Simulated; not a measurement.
Reactions of C3H10Si, SMILES `CC[SiH2]C`.

Computed with an electronic-structure code on PBE0-D4/def2-TZVP structures; ΔE is electronic, products minus reactants. CCSD(T)/CBS is the MP2 limit (def2-TZVPP, def2-QZVPP) plus CCSD(T) − MP2 in def2-TZVPP, frozen cores. This one scheme is used for every species. Functionals use def2-TZVPP. B3LYP here is the variant with VWN-RPA as its local correlation; programs differ in this. For Br, Ti outer-core shells are correlated without core-valence functions, which leaves a few kJ/mol of doubt a bond. Scalar relativity is left out up to krypton. One conformer a species, not always the lowest.

```
                                                                             reaction  CCSD/CBS(def2) (kcal/mol)  B2PLYP (kcal/mol)  PBE-D4 (kcal/mol)  B3LYP-D4 (kcal/mol)  CCSD(T)/CBS(def2) (kcal/mol)
                                `CC[SiH2]C` + `Sc1ccccc1` → `CCSc1ccccc1` + `C[SiH3]`                        7.5                7.2                6.5                  6.7                           6.9
                                    `CC[SiH2]C` + `F[SiH3]` → `C[SiH2]C[SiH2]F` + CH₄                      -17.6              -17.5              -18.4                -18.2                         -18.0
                            `CC[SiH2]C` + `BC(O)[SiH3]` → `BC(O)[SiH2]C` + `CC[SiH3]`                       -1.0               -1.1               -0.6                 -1.2                          -0.9
                             `CC[SiH2]C` + `[NH2][AlH2]` → `C[SiH2][NH][AlH2]` + `CC`                      -16.2              -16.6              -14.1                -16.1                         -15.9
                       `CC[SiH2]C` + `F[SiH2][SiH3]` → `C[SiH2][SiH](F)[SiH3]` + `CC`                       -1.4               -1.8               -5.3                 -3.0                          -1.7
`CC[SiH2]C` + `[CH3][AlH][O][SiH2][SiH3]` → `[CH3][AlH][O][SiH2]C` + `CC[SiH2][SiH3]`                       -2.9               -3.0               -2.4                 -2.5                          -2.8
                                               `CC[SiH2]C` + HBr → `CC[SiH2]Br` + CH₄                      -26.1              -26.0              -24.9                -25.5                         -25.9
                                                        `CC[SiH2]C` → CH₄ + `CC[SiH]`                       54.0               52.8               53.9                 52.7                          54.5
   `CC[SiH2]C` + `[SH][Ti]([Cl])([Cl])[Cl]` → `C[SiH2][S][Ti]([Cl])([Cl])[Cl]` + `CC`                      -21.6              -21.5              -22.0                -22.2                         -22.7
                                                      `CC[SiH2]C` → `C[SiH3]` + `C=C`                       32.5               30.2               34.8                 31.2                          32.8
```

Largest T1 diagnostic: 0.026, for `[SH][Ti]([Cl])([Cl])[Cl]`, so its coupled-cluster energy is less sure.

Wall times of runs on species here (2 to 19 atoms): PBE0-D4/def2-TZVPP single point (24 runs), 0.25 to 11 s each on 2 to 4 threads, plus one NVIDIA H100 GPU for 4 of the runs; B3LYP-D4/def2-TZVPP single point (24 runs), 0.4 to 13 s each on 2 to 4 threads, plus one NVIDIA H100 GPU for 4 of the runs; MP2/def2-QZVPP single point (17 runs), 3.6 to 41 s each on 2 to 4 threads, plus one NVIDIA H100 GPU for 4 of the runs; PBE0-D4/def2-TZVP vibrational analysis (17 runs), 1.7 s to 3.7 min each on 2 to 4 threads, plus one NVIDIA H100 GPU for 2 of the runs. They ran on various AMD EPYC, Arm Neoverse and Intel Xeon processors (where recorded). Some hosts and some GPUs were shared, so the times are rough. The program was a development build.
